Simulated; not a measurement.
Computed with an electronic-structure code on PBE0-D4/def2-TZVP structures; ΔE is electronic, products minus reactants. CCSD(T)/CBS adds triple-zeta CCSD(T) − MP2 to the extrapolated MP2 energy (def2 sets, frozen cores). DFT in def2-TZVPP. def2 core potentials past Kr. For In outer-core shells are correlated without core-valence functions, which leaves a few kJ/mol of doubt a bond. Each species was taken in one conformer, which may not be the lowest.

Consider the substitution at a C–In bond: `C=[CH][In]([F])[Cl]` + `OCc1ccccc1` → `C=COCc1ccccc1` + `[F][InH][Cl]`.

| level | ΔE (eV) |
| --- | --- |
| r2SCAN-D4 | 0.34 |
| PBE0-D4 | 0.37 |
| PBE | 0.35 |
| PBE0 | 0.38 |
| MP2/def2-TZVPP | 0.56 |
| SCS-MP2/def2-TZVPP | 0.51 |
| MP2/def2-QZVPP | 0.56 |
| MP2/CBS(def2) | 0.58 |

Question: What does CCSD(T)/CBS give? (Estimate.)

Answer: The calculation gave: +0.51 eV. The listed levels differ from it by -0.17, -0.14, -0.16, -0.13, 0.05, 0.00, 0.05, 0.07 eV.

Largest T1 diagnostic among the species: 0.015.

In def2-TZVPP, CCSD(T) changes the Hartree–Fock value by +0.12 eV (the triples alone add +0.00 eV) and MP2 changes it by +0.18 eV.

CCSD(T)/CBS has its own doubt, a few kJ/mol and more with outer-core shells, so smaller differences from it don't rank the levels.

Wall-clock times of runs on species here: PBE0-D4/def2-TZVP vibrational analysis (3 runs), 14 s to 9 min each. They ran on 2 to 4 threads of AMD EPYC 7R13 (where recorded), plus one NVIDIA H100 GPU for one of the runs. Some shared hosts and GPUs; development build.
